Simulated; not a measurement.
Species: Mo II. Configuration: [Ar] 3d10 4s2 4p4 4d5 4f2 (not the ground configuration). Calculated with a radial shooting solver on a logarithmic mesh with Libxc functionals: scalar-relativistic Kohn-Sham, PBEsol, spin-polarised, spherical densities, finite nucleus; open shells are filled with parallel spins first (spin-orbit coupling, left out, can overturn this in heavy ions); Fermi nuclear charge, rms radius 4.4091 fm.

X-ray form factor f0, the Fourier transform of the density (f0(0) = 41):

| sin(theta)/lambda (1/angstrom) | f0 (electrons) |
|---|---|
| 0.05 | 39.448 |
| 0.1 | 37.186 |
| 0.15 | 35.117 |
| 0.2 | 32.835 |
| 0.25 | 30.495 |
| 0.3 | 28.295 |
| 0.4 | 24.605 |
| 0.5 | 21.814 |
| 0.6 | 19.618 |
| 0.8 | 16.028 |
| 1 | 12.944 |
| 1.25 | 9.883 |
| 1.5 | 7.832 |
| 2 | 5.807 |

The run behind this took 0.18 s (wall time) on one thread (processor not recorded).
